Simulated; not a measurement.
Results of a calculation; reference values are marked as such.
Se+, 33 electrons, occupied as [Ar] 3d10 4s2 4p3. Code: a radial shooting solver on a logarithmic mesh with Libxc functionals. Model: scalar-relativistic Kohn-Sham, HCTH/407, spin-unpolarised, spherical densities, finite nucleus; Fermi nuclear charge, rms radius 4.14 fm.

Normalised radial functions P(r) = r R(r), r in bohr:

```
   r/bohr * 3s, o 3d, + 5s (the largest magnitude, 1.39, reaches the edge; | marks zero, & curves that meet)
 0.004733                             &   *
 0.007349                             o+    *
  0.01141                             o+     *
  0.01772                             o+       *
  0.02751                             o+       *
  0.04271                             |&   *
  0.06632                          *  + o
    0.103                *          + |   o
   0.1599               *           + |         o
   0.2483                             + *               o
   0.3824                             |  +                    &
   0.5938                             |+                     o   *
    0.922                          +  |            *o
    1.432                        +    | *   o
    2.223                             *&
    3.451                             &        +
    5.359                             &        +
    8.321                             &  +
    12.92                             &
```

3s: eigenvalue -225.43 eV, 2 radial nodes at r = 0.0569, 0.239 bohr, <r> = 0.573 bohr, 90 % of the charge inside 0.854 bohr. 3d: eigenvalue -65.076 eV, 0 radial nodes, <r> = 0.626 bohr, 90 % of the charge inside 1.04 bohr. 5s (empty): eigenvalue -5.488 eV, 4 radial nodes at r = 0.0565, 0.231, 0.684, 2.11 bohr, <r> = 4.71 bohr, 90 % of the charge inside 6.76 bohr.

The run behind this took 0.12 s of wall time on one thread (processor not recorded).
